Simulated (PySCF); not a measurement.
**trans-Ru(CN)2(CO)4: computed shieldings and shifts**

trans-Ru(CN)2(CO)4, C6N2O4Ru, point group D4h.

Cartesian coordinates in Å; atom numbers follow the order of the lines, from 1:
```xyz
13

Ru    0.002   -0.004    0.002
C    -0.019   -0.023    2.057
N    -0.033   -0.034    3.219
C     0.022    0.013   -2.052
N     0.031    0.024   -3.215
C     1.962   -0.001    0.021
O     3.091    0.002    0.031
C    -1.957   -0.005   -0.020
O    -3.086   -0.006   -0.035
C     0.001    1.956    0.019
O     0.000    3.085    0.028
C     0.006   -1.964   -0.013
O     0.011   -3.093   -0.021
```

GIAO calculations in PySCF 2.14 on the PBE0-D3(BJ)/def2-SVP structure: isolated species, scalar relativity only through the core potential, equivalent atoms averaged; basis pcSseg-1 (def2-TZVP on Ru).

Problem. Give the isotropic shieldings (ppm) with PBE0, wB97X-D.

Solution. 
```
             atoms             environment    PBE0  wB97X-D
     O7/O9/O11/O13      oxygen bonded to C   -91.5    -95.2
             N3/N5    nitrogen bonded to C  -120.8   -121.9
     C6/C8/C10/C12  carbon bonded to O, Ru   -22.0    -24.4
             C2/C4  carbon bonded to N, Ru    68.4     64.6
HOMO–LUMO gap (eV)                       –    5.82     9.44
```

Problem. And the chemical shifts, against references computed in the same way?

Solution. 
```json
{"atoms": "O7/O9/O11/O13", "nucleus, reference": "¹⁷O, H2O", "PBE0": "426.0", "wB97X-D": "428.4"}
{"atoms": "N3/N5", "nucleus, reference": "¹⁵N, NH3", "PBE0": "386.5", "wB97X-D": "385.9"}
{"atoms": "C6/C8/C10/C12", "nucleus, reference": "¹³C, TMS", "PBE0": "206.4", "wB97X-D": "209.0"}
{"atoms": "C2/C4", "nucleus, reference": "¹³C, TMS", "PBE0": "116.0", "wB97X-D": "119.9"}
```

Problem. Which part of the shielding of O7/O9/O11/O13 depends on the functional?

Solution. Diamagnetic: PBE0 399, wB97X-D 399 ppm; paramagnetic: PBE0 -491, wB97X-D -495 ppm. The diamagnetic part, set mainly by inner electrons, hardly moves; the paramagnetic part goes with low-lying magnetically allowed excitations and carries the spread.

Ru is described by an effective core potential, so it has no shielding of its own here; spin–orbit effects on the atoms bonded to it, which can be large, are absent, and the values of these neighbours are rough. Unscaled 17O shifts of doubly bonded oxygen tend to come out too high, by tens of ppm or more. Experimental scales use liquid or dissolved standards, which lie at an offset from isolated NH3 (liquid NH3: subtract about 20 ppm) and H2O (liquid H2O: subtract about 36 ppm). Unscaled 15N shifts of sp2 nitrogen come out 20 to 40 ppm too high even then.

Wall time of the runs with 13 atoms in the input: wB97X-D/pcSseg-1 Ru:def2-TZVP NMR shielding, 68 s; PBE0/pcSseg-1 Ru:def2-TZVP NMR shielding, 81 s. They ran on one thread of Arm Neoverse V2. This isn't a like-for-like benchmark. The hosts were shared, so the times are rough.
